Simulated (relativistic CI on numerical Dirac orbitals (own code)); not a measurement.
**Forbidden transitions in Db¹⁰¹⁺**

Computed by Dirac-Coulomb-Breit CI, orbitals from a KLI potential per configuration, model QED, unscaled Slater integrals (own radial code, finite nucleus).

Configuration list (outside the closed core 1s2): 2s², 2s2p, 2p², 2p3s, 2p3p, 2s3s, 2s3p, 2s3d, 2s4s, 2s4p, 2s4d, 2s4f, 2s5s, 2s5p, 3s², 2s5d, 2s5f, 2s5g, 3s3p, 3p². Levels of other configurations are missing.

| λ vac (Å) | Lower | Upper | Type | A (s⁻¹) | log gf |
| --- | --- | --- | --- | --- | --- |
| 0.3151 | 2s2p ³P°0 [2] | 2s5f ³F°2 [60] | E2 | 2.09e+13 | -2.81 |
| 0.3155 | 2s2p ³P°1 [3] | 2s5f ³F°3 [59] | E2 | 3.44e+13 | -2.44 |
| 0.3439 | 2s2p ³P°1 [3] | 2s4f ³F°3 [41] | E2 | 4.74e+13 | -2.23 |
| 0.3464 | 2s2p ³P°1 [3] | 2s4p ³P°2 [35] | E2 | 5.29e+12 | -3.32 |
| 0.3961 | 2s2p ³P°2 [5] | 2s5f ³F°4 [61] | E2 | 4.18e+13 | -2.05 |
| 0.3980 | 2s2p ¹P°1 [6] | 2s5f ¹F°3 [64] | E2 | 3.55e+13 | -2.23 |
| 0.4208 | 2s² ¹S0 [1] | 2s3d ¹D2 [26] | E2 | 1.66e+14 | -1.66 |
| 0.4344 | 2s2p ³P°0 [2] | 2s3p ³P°2 [19] | E2 | 6.36e+12 | -3.05 |
| 0.4351 | 2s2p ³P°1 [3] | 2s3p ³P°2 [19] | E2 | 9.70e+12 | -2.86 |
| 0.4412 | 2s2p ³P°2 [5] | 2s4f ³F°4 [43] | E2 | 6.15e+13 | -1.79 |
| 0.4435 | 2s2p ¹P°1 [6] | 2s4f ¹F°3 [44] | E2 | 5.21e+13 | -1.97 |
| 0.6065 | 2s2p ³P°2 [5] | 2s3p ³P°2 [19] | E2 | 9.48e+12 | -2.58 |
| 0.6110 | 2s2p ¹P°1 [6] | 2s3p ³P°2 [19] | E2 | 3.91e+12 | -2.96 |
| 0.6873 | 2s2p ³P°2 [5] | 2s3p ³P°0 [14] | E2 | 2.33e+13 | -2.78 |
| 0.6931 | 2s2p ¹P°1 [6] | 2s3p ³P°0 [14] | M1 | 2.79e+12 | -3.70 |
| 1.1466 | 2s3d ³D1 [21] | 2s5g ³G3 [63] | E2 | 9.92e+12 | -1.86 |
| 1.1469 | 2s3d ³D2 [22] | 2s5g ³G4 [62] | E2 | 1.15e+13 | -1.69 |
| 1.2024 | 2s3d ³D3 [25] | 2s5g ³G5 [65] | E2 | 1.24e+13 | -1.53 |
| 1.2053 | 2s3d ¹D2 [26] | 2s5g ¹G4 [66] | E2 | 1.14e+13 | -1.65 |
| 1.5394 | 2s2p ³P°1 [3] | 2s2p ³P°2 [5] | E2 | 5.63e+10 | -4.00 |
| 1.5394 | 2s2p ³P°1 [3] | 2s2p ³P°2 [5] | M1 | 2.09e+12 | -2.43 |

Terms are leading LS components. Brackets give the number of a level in order of energy, since labels repeat. The list gives strong lines, with weight on those to low levels, among the lowest 66 of 76 levels, so that lines to higher ones, which can be the strongest, are missing. Levels whose partners in the same complex of configurations lie outside the list can be far off, and so can their lines. Rates are taken at the computed energies, electric ones in the length gauge.

At this charge energies of transitions that change n are usually good to better than 1 %, and those within a shell (Δn = 0) to a few per cent.

LS names give the leading component of a level, which can be under half, so a name can repeat, a term be missing and a line seem to break the LS rules.

Run time: the run behind this took 0.94 s of wall time on one thread (processor not recorded).
